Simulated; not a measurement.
Z-matrix (Å, degrees):
```
C
Se 1 1.927
C 1 1.417 2 126.3
F 1 1.360 2 112.1 3 -159.6
N 1 1.466 2 118.4 3 61.7
H 2 1.469 1 93.5 3 104.6
H 3 1.082 1 154.4 2 -82.8
```

Charge 0, multiplicity 1.

(1) List the PBE/def2-TZVPP orbital energies in eV. (An estimate is asked.)

## Answers

(1) The program gave: Occupied: -12302.69, -1562.66, -1403.46, -1403.42, -1403.34, -660.44, -381.87, -273.05, -271.26, -205.66, -151.03, -150.93, -150.67, -54.15, -54.13, -53.94, -53.86, -53.82, -30.82, -26.18, -18.59, -15.57, -15.33, -13.33, -12.49, -11.48, -10.06, -9.48, -9.11, -8.29, -7.13, -5.87. Lowest empty: -2.54, -1.13, -0.19, 0.77, 1.77, 2.11, 2.31, 3.25.
